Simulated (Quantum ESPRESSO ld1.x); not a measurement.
Problem. All-electron atom: Pa28+ in [Kr] 4d10 4f14 5s2 5p1. Calculated with ld1.x of Quantum ESPRESSO 7.5: scalar-relativistic Kohn-Sham, LDA (Slater exchange, VWN5 correlation), spin-polarised, spherical densities, point nucleus; open shells are filled with parallel spins first. Some entries of the table are withheld. Estimate them.

orbital  occ.  eigenvalue (eV)  r(max) (bohr)
1s up       1          -113751         0.0083
1s down     1          -113751         0.0083
2s up       1         -21804.5          0.049
2s down     1         -21804.3          0.049
2p up       3         -18307.0          0.042
2p down     3         -18306.7          0.042
3s up       1         -6038.71          0.139
3s down     1         -6038.48          0.139
3p up       3         -5064.90          0.141
3p down     3         -5064.65          0.141
3d up       5         -4210.04          0.116
3d down     5         -4209.80          0.116
4s up       1         -2062.67          0.309
4s down     1         -2062.28          0.309
4p up       3         -1741.42          0.329
4p down     3         -1740.97          0.329
4d up       5         -1415.34          0.332
4d down     5         -1414.82          0.332
4f up       7         -1069.24            (1)
4f down     7         -1068.69            (2)
5s up       1         -957.475          0.620
5s down     1         -954.995          0.620
5p up       1              (3)          0.671
5p down     0              (4)          0.671

Solution. 
(1) 4f up r(max) (bohr): 0.285
(2) 4f down r(max) (bohr): 0.285
(3) 5p up eigenvalue (eV): -841.765
(4) 5p down eigenvalue (eV): -839.053

Cost: the calculation behind this took 0.81 s of wall time on one thread (processor not recorded).
